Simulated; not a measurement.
Energy profile

The step: CH₃AlCl₂ ([CH3][Al]([Cl])[Cl]) + C₂H₃N (CC#N) → C₃H₆AlCl₂N ([CH3][C]([CH3])[N][Al]([Cl])[Cl]); bonds formed: C2–C6; dative contacts that become bonds: Al1–N5; bonds broken: Al1–C2 (atoms numbered as in the saddle structure below).

```csv
atom,x (Å),y (Å),z (Å)
Al1,-0.1904,-1.4442,1.0304
C2,-0.8726,0.4889,0.5713
Cl3,-1.7604,-2.7676,0.5986
Cl4,0.5783,-1.3740,2.9815
N5,1.1224,-1.3597,-0.3076
C6,0.7011,-0.2549,-0.5393
C7,0.9196,0.8986,-1.4276
H8,-1.5431,0.1885,1.4005
H9,-1.5303,0.6978,-0.2692
H10,-0.3678,1.3868,0.9199
H11,1.1641,1.7900,-0.8502
H12,0.0281,1.1027,-2.0209
H13,1.7512,0.6470,-2.0872
```

Electronic energies by CCSD(T) at an estimated basis limit (MP2 extrapolated from triple and quadruple zeta, plus CCSD(T) − MP2 in triple zeta), on PBE0-D4/def2-TZVP structures; C$_{3}$H$_{6}$AlCl$_{2}$N, singlet; no counterpoise correction. Computed with an electronic-structure code (basis: def2-TZVPP and def2-QZVPP); correlated methods freeze the cores. Extrapolation: Hartree–Fock as exp(−7.88 √X), correlation as X^−2.97.

Question: Give the profile in eV, counted from the separated reactants. (Judge from chemistry; the value comes from the calculation.)

Answer: By the calculation:
| point | eV |
| --- | --- |
| separated: CH$_{3}$AlCl$_{2}$ (linked as [CH3][Al]([Cl])[Cl]; Al1, C2, Cl3, Cl4, H8, H9, H10; singlet) + C$_{2}$H$_{3}$N (linked as [CH3][C][N]; N5, C6, C7, H11, H12, H13; singlet) | 0.000 |
| start structure | -1.080 |
| saddle | 0.430 |
| end structure | -0.925 |

T1 diagnostic: at most 0.013. The start structure is not quite a true minimum (one mode of 27i cm⁻¹).

For scale, one of the runs: CCSD(T)/def2-TZVPP, 334 basis functions, launched by `dft run in.yaml --threads 4 --pin off --events-out ev --progress --plain --max-ram 66560MiB --backend cuda --devices 0, --max-vram 37GiB`. Time: 18 s of wall clock on 4 CPU threads of an AMD EPYC 7R13 and a share of one NVIDIA H100; the host was shared. Peak host memory: 0.85 GiB.
